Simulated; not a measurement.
Geometry optimisation, DFT PBE-D3(BJ), scalar-relativistic, plane waves, PAW.

input.yaml

```yaml
accuracy: low
crystal:
  lattice:
    - [7.53, 0.0, 0.0]
    - [-3.765, 6.521171, 0.0]
    - [0.0, 0.0, 13.0]
  atoms:
    - { symbol: B, position: [0.0, 0.0, 0.0769231] }
    - { symbol: "N", position: [0.2222222, 0.1111111, 0.0769231] }
    - { symbol: B, position: [0.0, 0.3333333, 0.0769231] }
    - { symbol: "N", position: [0.2222222, 0.4444444, 0.0769231] }
    - { symbol: B, position: [0.0, 0.6666667, 0.0769231] }
    - { symbol: "N", position: [0.2222222, 0.7777778, 0.0769231] }
    - { symbol: B, position: [0.3333333, 0.0, 0.0769231] }
    - { symbol: "N", position: [0.5555556, 0.1111111, 0.0769231] }
    - { symbol: B, position: [0.3333333, 0.3333333, 0.0769231] }
    - { symbol: "N", position: [0.5555556, 0.4444444, 0.0769231] }
    - { symbol: B, position: [0.3333333, 0.6666667, 0.0769231] }
    - { symbol: "N", position: [0.5555556, 0.7777778, 0.0769231] }
    - { symbol: B, position: [0.6666667, 0.0, 0.0769231] }
    - { symbol: "N", position: [0.8888889, 0.1111111, 0.0769231] }
    - { symbol: B, position: [0.6666667, 0.3333333, 0.0769231] }
    - { symbol: "N", position: [0.8888889, 0.4444444, 0.0769231] }
    - { symbol: B, position: [0.6666667, 0.6666667, 0.0769231] }
    - { symbol: "N", position: [0.8888889, 0.7777778, 0.0769231] }
    - { symbol: O, position: [0.0503912, 0.1069674, 0.1823077] }
    - { symbol: H, position: [0.0133146, -0.0319486, 0.1976923] }
    - { symbol: H, position: [0.1940157, 0.1859068, 0.1976923] }
basis:
  ecutwfc: 420.0
kpoints:
  mp_grid: { grid: [2, 2, 1] }
hamiltonian:
  xc: pbe
  dispersion: d3bj
scf:
  occupations: { method: fermi_dirac, width: 0.05 }
  lower_state_search: "off"
relax:
  f_tol: 0.08
  max_steps: 25
  adjacent_minimum: "off"
output:
  write_density: true
  write_potential: true
  elf: true
  volumetric_format: npy
```

Launched with:

```bash
$ dft run input.yaml --threads 1 --pin off --max-ram 3072MiB --backend cpu --events-out ev --progress --plain --runs-dir out
```

Question: Where does it end, and by what steps?

Answer: It converged. The threshold is loose, so the end isn't yet a minimum. The force dipped under the threshold on the way, but the program's further checks kept it going. Limits of this set-up: slab without dipole correction, low accuracy level. After 22 steps the energy has fallen by 6.471 eV; H20 moved furthest, 1.76 Å. The start is strongly strained (largest force component 13 eV/Å), so its close contacts needn't be bonds. Parted: B1–O19.

| step | energy less start (eV) | largest force component (eV/Å) | accepted |
| --- | --- | --- | --- |
| 0 | 0.0000 | 12.808 | yes |
| 1 | -3.6047 | 5.669 | yes |
| 2 | -4.9507 | 2.112 | yes |
| 3 | -5.4994 | 1.248 | yes |
| 4 | -5.8670 | 0.960 | yes |
| 5 | -6.1645 | 0.590 | yes |
| 6 | -6.3301 | 0.413 | yes |
| 7 | -6.4111 | 0.220 | yes |
| 8 | -6.4431 | 0.187 | yes |
| 9 | -6.4537 | 0.087 | yes |
| 10 | -6.4550 | 0.050 | yes |
| 11 | -6.4186 | 1.466 | no |
| 12 | -6.4578 | 0.109 | yes |
| 13 | -6.4587 | 0.345 | yes |
| 14 | -6.4650 | 0.018 | yes |
| 15 | -6.4650 | 0.020 | yes |
| 16 | -6.4598 | 0.563 | no |
| 17 | -6.4667 | 0.118 | yes |
| 18 | -6.4677 | 0.230 | yes |
| 19 | -6.4690 | 0.095 | yes |
| 20 | -6.4697 | 0.006 | yes |
| 21 | -6.4688 | 0.431 | no |
| 22 | -6.4706 | 0.074 | yes |

```xyz
21
Lattice="7.5300 0.0000 0.0000 -3.7650 6.5212 0.0000 0.0000 0.0000 13.0000" Properties=species:S:1:pos:R:3
B -0.077 0.056 0.787
N 1.183 0.782 0.818
B -1.327 2.231 0.782
N -0.072 2.956 0.784
B -2.582 4.405 0.784
N -1.327 5.130 0.788
B 2.442 0.057 0.791
N 3.693 0.782 0.782
B 1.183 2.235 0.793
N 2.438 2.956 0.786
B -0.071 4.405 0.785
N 1.183 5.130 0.781
B 4.949 0.058 0.778
N 6.203 0.782 0.771
B 3.694 2.232 0.785
N 4.948 2.956 0.784
B 2.438 4.405 0.783
N 3.693 5.130 0.783
O 0.576 0.507 4.004
H 0.711 -0.424 4.247
H 0.962 0.578 3.114
```

Whether the end is a true minimum wasn't checked by a vibrational analysis.

The run took 7.1 min on 1 thread of Arm Neoverse N1, with other jobs on the host, peak memory 0.74 GiB.
